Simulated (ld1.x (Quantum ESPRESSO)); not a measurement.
PBE PAW dataset for Sb (Z = 51), fully relativistic all-electron reference.

The input file (ld1.x (Quantum ESPRESSO) 7.5):

```
&input
   title='Sb', zed=51., rel=2, dft='PBE', iswitch=3,
   config='[Kr] 4d10 5s2 5p2.5', rel_dist='average',
   nld=3, rlderiv=1.95, eminld=-3.0, emaxld=5.0, deld=0.02
 /
 &inputp
   pseudotype=3, lpaw=.true., tm=.true., lloc=-1, rcloc=1.40,
   nlcc=.false.,
   which_augfun='BESSEL', rmatch_augfun=1.30,
   file_pseudopw='Sb.UPF', file_wfcaegen='ae.wfc', file_wfcncgen='nc.wfc', file_beta='beta', file_chi='chi', file_wfcusgen='us.wfc'
 /
4
5S  1  0   2.00   0.00  1.55  1.80  0.0
5S  1  0   0.00  -0.85  1.55  1.80  0.0
5P  2  1   2.50   0.00  1.55  1.75  0.0
5P  2  1   0.00   0.60  1.55  1.75  0.0
 &test
   configts(1)='5s2 5p2.5'
 /
```

Command:

```bash
ld1.x < Sb.in > Sb.out
```

Resulting log (shortened: banner, matrices, multipoles, cross overlaps and the repeated all-electron block are left out):

```
[... start of the log left out ...]

      Local pseudo, rcloc= 1.409 Estimated cut-off energy=    12.48 Ry

      Computing core charge for PAW:

       r > 1.62 : true rho core
       r < 1.62 : rho core = a sin(br)/r    a=   4.79  b=   1.67

      Integrated core pseudo-charge :   5.97

     Fully relativistic calculation: |psi|^2

     Wfc 5S LC norm =  0.99991200 SC norm =  0.00008271 missing  0.00000528
     Speed at rcutus      0.978 a.u.,  v/c =  0.007134,  (v/c)^2 =  0.00005089

     Wfc 5P LC norm =  0.99994326 SC norm =  0.00005625 missing  0.00000049
     Speed at rcutus      0.922 a.u.,  v/c =  0.006725,  (v/c)^2 =  0.00004522

     Wfc 5P LC norm =  0.99994797 SC norm =  0.00004375 missing  0.00000829
     Speed at rcutus      0.869 a.u.,  v/c =  0.006344,  (v/c)^2 =  0.00004025
      Wfc-us  5S rcutus= 1.810  Estimated cut-off energy=    13.31 Ry
      Wfc-us  5S rcutus= 1.810  Estimated cut-off energy=    13.77 Ry
      Wfc-us  5P rcutus= 1.765  Estimated cut-off energy=    22.59 Ry
      Wfc-us  5P rcutus= 1.765  Estimated cut-off energy=    22.29 Ry
      Wfc-us  5P rcutus= 1.765  Estimated cut-off energy=    24.01 Ry
      Wfc-us  5P rcutus= 1.765  Estimated cut-off energy=    23.58 Ry

     Required augmentation: BESSEL   radius:    1.300000
     Suggested rho cutoff for augmentation:  31.87 Ry

 %%%%%%%%%%%%%%%%%%%%%%%%%%%%%%%%%%%%%%%%%%%%%%%%%%%%%%%%%%%%%%%%%%%%%%%%%%%%%%
     Error in routine new_paw_hamiltonian (1):
     negative rho
 %%%%%%%%%%%%%%%%%%%%%%%%%%%%%%%%%%%%%%%%%%%%%%%%%%%%%%%%%%%%%%%%%%%%%%%%%%%%%%

     stopping ...
```

The run stopped because the spherical valence density built from the smooth waves and the augmentation charge turned negative at some radius.

The run took about 0.15 s on one core of a shared server CPU.
